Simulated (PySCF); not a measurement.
Isomers of C3H11NSi2, from PBE0-D3(BJ)/def2-SVP geometry optimisation, gas phase in PySCF 2.14.0. One conformer each, no zero-point energy, no frequencies.

**Question.** Which isomer lies lowest at this level?
A. `[CH3:1][C@@H:2]1[CH2:3][SiH2:4][NH:5][SiH2:6]1` with C1–C2–C3–Si4 -164°, C2–C3–Si4–N5 29°, C3–Si4–N5–Si6 -9°, Si4–N5–Si6–C2 -10°: A = 3405, B = 1981, C = 1342 MHz, dipole 0.08 D
B. `[NH2:1][Si@@H:2]([SiH3:3])[CH:4]1[CH2:5][CH2:6]1` with H–N1–Si2–Si3 27° and 166°, N1–Si2–C4–C5 -47°: A = 3411, B = 1417, C = 1185 MHz, dipole 1.35 D
C. `[CH2:1]=[CH:2][CH2:3][N:4]([SiH3:5])[SiH3:6]` with C1–C2–C3–N4 122°, C2–C3–N4–Si5 -67°: A = 2954, B = 1522, C = 1101 MHz, dipole 0.78 D
D. `[SiH3:1][N:2]([SiH3:3])[CH:4]1[CH2:5][CH2:6]1` with Si1–N2–C4–C5 -131°: A = 2561, B = 2049, C = 1227 MHz, dipole 0.90 D

**Answer.** A. That is `C[C@@H]1C[SiH2]N[SiH2]1`, 39.2 kcal/mol below the next.

| SMILES | mapped SMILES | E (Eh) | relative (kcal/mol) | relative (kJ/mol) | dipole (D) |
| --- | --- | --- | --- | --- | --- |
| C[C@@H]1C[SiH2]N[SiH2]1 | [CH3:1][C@@H:2]1[CH2:3][SiH2:4][NH:5][SiH2:6]1 | -753.98208 | 0.0 | 0.0 | 0.08 |
| N[Si@@H]([SiH3])C1CC1 | [NH2:1][Si@@H:2]([SiH3:3])[CH:4]1[CH2:5][CH2:6]1 | -753.91954 | 39.2 | 164.2 | 1.35 |
| [SiH3]N([SiH3])C1CC1 | [SiH3:1][N:2]([SiH3:3])[CH:4]1[CH2:5][CH2:6]1 | -753.91365 | 42.9 | 179.7 | 0.90 |
| C=CCN([SiH3])[SiH3] | [CH2:1]=[CH:2][CH2:3][N:4]([SiH3:5])[SiH3:6] | -753.91117 | 44.5 | 186.2 | 0.78 |

As drawn, the lowest has an N–H bond and an Si–C bond, which the highest lacks; the highest has a C=C bond outside aromatic rings, which the lowest lacks.

Run times: 4 timed runs behind this (PBE0-D3(BJ)/def2-SVP geometry optimisation; inputs of 17 atoms) took 41 s to 2.4 min of wall time each, on one thread (processor not recorded).
